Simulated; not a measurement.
Reactions of `C[N](C)[Zn][NH2]`.

Program: an electronic-structure code. Geometries: PBE0-D4/def2-TZVP. ΔE: electronic, gas phase. CBS: MP2 limit from def2 TZ/QZ plus the TZ coupled-cluster correction, frozen cores. This one scheme is used for every species. Functionals use def2-TZVPP. def2 core potentials past Kr. For Sn outer-core shells are correlated without core-valence functions, which leaves a few kJ/mol of doubt a bond. Scalar relativity is left out up to krypton. Each species was taken in one conformer, which may not be the lowest.

```
                                                                     reaction  ωB97M-V (eV)  PBE0-D4 (eV)
                               `C[N](C)[Zn][NH2]` + H₂ → `C[N](C)[ZnH]` + NH₃         -0.15         -0.17
               `C[N](C)[Zn][NH2]` + `[SiH3]S` → `[NH2][ZnH]` + `CN(C)[SiH2]S`         -0.69         -0.65
  `C[N](C)[Zn][NH2]` + `O[CH2][Zn][F]` → `C[N](C)[Zn][F]` + `[NH2][Zn][CH2]O`          0.09          0.12
                          `C[N](C)[Zn][NH2]` + NH₃ → `[NH2][Zn][NH2]` + `CNC`         -0.11         -0.09
                  `C[N](C)[Zn][NH2]` + `F[SiH3]` → `[NH2][Zn][SiH2]F` + `CNC`         -0.19         -0.26
                           `C[N](C)[Zn][NH2]` + H₂O → `[NH2][Zn][OH]` + `CNC`         -0.35         -0.32
`C[N](C)[Zn][NH2]` + `[OH][SnH2][F]` → `C[N](C)[ZnH]` + `[NH2][SnH]([OH])[F]`          0.00          0.01
                           `C[N](C)[Zn][NH2]` + H₂O → `C[N](C)[Zn][OH]` + NH₃         -0.23         -0.21
                `C[N](C)[Zn][NH2]` + `O[SiH3]` → `C[N](C)[Zn][O][SiH3]` + NH₃         -0.46         -0.45
                            `C[N](C)[Zn][NH2]` + H–F → `C[N](C)[Zn][F]` + NH₃         -0.59         -0.55
```

Give the CCSD(T)/CBS values in the same order. (An estimate is asked.)

The calculation gave: -0.06, -0.60, 0.07, -0.10, -0.10, -0.33, 0.02, -0.22, -0.50, -0.57 eV.

Largest T1 diagnostic: 0.017, for `[NH2][Zn][OH]`.

Wall times of runs on species here (2 to 15 atoms): PBE0-D4/def2-TZVPP single point (22 runs), 0.05 to 6.5 s each on 2 to 4 threads, plus one NVIDIA H100 GPU for one of the runs; PBE0-D4/def2-TZVP vibrational analysis (21 runs), 0.15 s to 5.4 min each on 2 to 4 threads, plus one NVIDIA H100 GPU for one of the runs. They ran on various AMD EPYC and Arm Neoverse processors (where recorded). Some hosts and some GPUs were shared, so the times are rough. The program was a development build.
